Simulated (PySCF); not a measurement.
C4H5Si, charge +1, singlet, geometry from GFN2-xTB (a state made from the parent by changing its charge); PBE0/6-31G, TDDFT run with PySCF.

Here is a job for PySCF.
```python
from pyscf import gto, scf, dft, tdscf

mol = gto.Mole()
mol.atom = '''
    C    -0.585486   -1.343068   -0.017733
    C     0.727332   -1.115020   -0.208181
    Si    1.003753    0.746869   -0.098263
    C    -0.832177    1.037007    0.218445
    C    -1.439926   -0.163993    0.216012
    H    -1.028383   -2.326814   -0.028481
    H     1.446613   -1.896600   -0.387501
    H     2.162379    1.608975   -0.211687
    H    -1.352792    1.966410    0.378317
    H    -2.498823   -0.297697    0.373779
'''
mol.basis = '6-31g'
mol.charge = 1
mol.spin = 0
mol.verbose = 4
mol.build()

mf = dft.RKS(mol)
mf.xc = 'pbe0'
mf.kernel()
td = mf.TDDFT()
td.nstates = 5
td.kernel()
td.analyze()
```

Task: Predict the main parts of the log of this PySCF run.

Result: 
```
PySCF version 2.14.0

[INPUT] verbose = 4
[INPUT] num. atoms = 10
[INPUT] num. electrons = 42
[INPUT] charge = 1
[INPUT] spin (= nelec alpha-beta = 2S) = 0
[INPUT] symmetry False subgroup None
[INPUT] Mole.unit = angstrom
[INPUT] Symbol           X                Y                Z      unit          X                Y                Z       unit  Magmom
[...]
nuclear repulsion = 190.898133684402
number of shells = 37
number of NR pGTOs = 154
number of NR cGTOs = 59
basis = 6-31g
ecp = {}

******** <class 'pyscf.dft.rks.RKS'> ********
method = RKS
initial guess = minao
damping factor = 0
level_shift factor = 0
DIIS = <class 'pyscf.scf.diis.CDIIS'>
diis_start_cycle = 1
diis_space = 8
diis_damp = 0
SCF conv_tol = 1e-09
SCF conv_tol_grad = None
SCF max_cycles = 50
direct_scf = True
direct_scf_tol = 1e-13
XC library pyscf.dft.libxc version 7.1.2
    S. Lehtola, C. Steigemann, M. J. T. Oliveira, and M. A. L. Marques,  SoftwareX 7, 1–5 (2018)
XC functionals = pbe0
    C. Adamo and V. Barone,  J. Chem. Phys. 110, 6158 (1999)
    M. Ernzerhof and G. E. Scuseria,  J. Chem. Phys. 110, 5029 (1999)
radial grids:
    Treutler-Ahlrichs [JCP 102, 346 (1995); DOI:10.1063/1.469408] (M4) radial grids

becke partition: Becke, JCP 88, 2547 (1988); DOI:10.1063/1.454033
pruning grids: <function nwchem_prune>
grids dens level: 3
symmetrized grids: False
atomic radii adjust function: <function treutler_atomic_radii_adjust>
small_rho_cutoff = 0
Set gradient conv threshold to 3.16228e-05
Initial guess from minao.
tot grids = 124696
init E= -445.10395454719
[...]
cycle= 1 E= -444.124722681078  delta_E= 0.979  |g|= 0.352  |ddm|= 3.08
[...]
cycle= 2 E= -444.108197906019  delta_E= 0.0165  |g|= 0.419  |ddm|= 1.12
[...]
cycle= 3 E= -444.170937487313  delta_E= -0.0627  |g|= 0.0936  |ddm|= 0.662
[...]
cycle= 4 E= -444.173089230053  delta_E= -0.00215  |g|= 0.0394  |ddm|= 0.123
[...]
cycle= 5 E= -444.173489589643  delta_E= -0.0004  |g|= 0.00877  |ddm|= 0.0459
[...]
cycle= 6 E= -444.17351623328  delta_E= -2.66e-05  |g|= 0.000254  |ddm|= 0.0155
[...]
cycle= 7 E= -444.173516281495  delta_E= -4.82e-08  |g|= 0.000137  |ddm|= 0.000801
[...]
cycle= 8 E= -444.173516289139  delta_E= -7.64e-09  |g|= 1.19e-05  |ddm|= 0.000286
[...]
cycle= 9 E= -444.173516289247  delta_E= -1.08e-10  |g|= 1.82e-06  |ddm|= 3.31e-05
[...]
Extra cycle  E= -444.173516289244  delta_E= 2.5e-12  |g|= 2.62e-06  |ddm|= 7.08e-06
converged SCF energy = -444.173516289244

******** <class 'pyscf.tdscf.rks.TDDFT'> for <class 'pyscf.dft.rks.RKS'> ********
nstates = 5 singlet
deg_eia_thresh = 1.000e-03
wfnsym = None
conv_tol = 1e-05
eigh lindep = 1e-12
eigh level_shift = 0
eigh max_cycle = 100

Excitation energies (eV)
[1.41416262 3.69309051 4.56156913 5.16933213 5.76098399]

** Singlet excitation energies and oscillator strengths **
Excited State   1:      1.41416 eV    876.73 nm  f=0.0000
      21 -> 22       -0.71006
Excited State   2:      3.69309 eV    335.72 nm  f=0.0000
      20 -> 22       -0.70606
Excited State   3:      4.56157 eV    271.80 nm  f=0.0003
      18 -> 22        0.70492
Excited State   4:      5.16933 eV    239.85 nm  f=0.0998
      19 -> 22       -0.68389
      21 -> 26       -0.15895
Excited State   5:      5.76098 eV    215.21 nm  f=0.0000
      17 -> 22       -0.70301

** Transition electric dipole moments (AU) **
state          X           Y           Z        Dip. S.      Osc.
  1         0.0217     -0.0299     -0.0059      0.0014      0.0000
  2         0.0000     -0.0000     -0.0000      0.0000      0.0000
  3        -0.0076      0.0039     -0.0473      0.0023      0.0003
  4        -0.7100     -0.5283      0.0695      0.7880      0.0998
  5         0.0017     -0.0009      0.0107      0.0001      0.0000

** Transition velocity dipole moments (imaginary part, AU) **
state          X           Y           Z        Dip. S.      Osc.
  1         0.0176     -0.0244     -0.0048      0.0009      0.0119
  2         0.0000     -0.0000     -0.0000      0.0000      0.0000
  3        -0.0020      0.0010     -0.0125      0.0002      0.0006
  4        -0.0919     -0.0684      0.0090      0.0132      0.0463
  5         0.0015     -0.0008      0.0097      0.0001      0.0003

** Transition magnetic dipole moments (imaginary part, AU) **
state          X           Y           Z
  1        -0.1787      0.0927     -1.1206
  2         0.4922      0.3662     -0.0482
  3        -0.1211      0.1671      0.0331
  4         0.0000     -0.0000     -0.0000
  5         0.0914     -0.1261     -0.0250
```
